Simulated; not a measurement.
An input meant for Cu(NH3)F (CuNFH₃) (charge 0, singlet).

```yaml
crystal:
  periodic: [false, false, false]
  atoms:
    - {symbol: Cu, position_ang: [-0.005996, 0.002960, -1.163931]}
    - {symbol: N, position_ang: [0.003846, -0.001906, 0.741154]}
    - {symbol: H, position_ang: [-0.403991, 0.858421, 1.121726]}
    - {symbol: H, position_ang: [0.956542, -0.078613, 1.112393]}
    - {symbol: H, position_ang: [-0.535230, -0.788370, 1.118246]}
    - {symbol: F, position_ang: [-0.015170, 0.007508, -2.929578]}
basis:
  gaussian: {orbitals: def2-mTZVPP}
magnetization: {spin_polarized: true, initial_magnetization: 1}
hamiltonian: {xc: {name: wB97X}}
scf: {omitted_lower_state_checks: [starts]}
```

```sh
$ dft run in.yaml --threads 4 --pin off --events-out ev --progress --plain --max-ram 3916MiB
```

It prints (some lines left out):

```
Error: a molecule whose nuclei and cores have a total charge of 48 cannot have a net charge of 0 together with 1 unpaired electrons
```

In this input the number of unpaired electrons doesn't fit the electron count. The input was rejected before any iteration.

Timing: the run behind this (6 atoms in its input) lasted 0.05 s of wall time on 4 threads of Arm Neoverse V1. The host was shared with other jobs. The program was a development build.
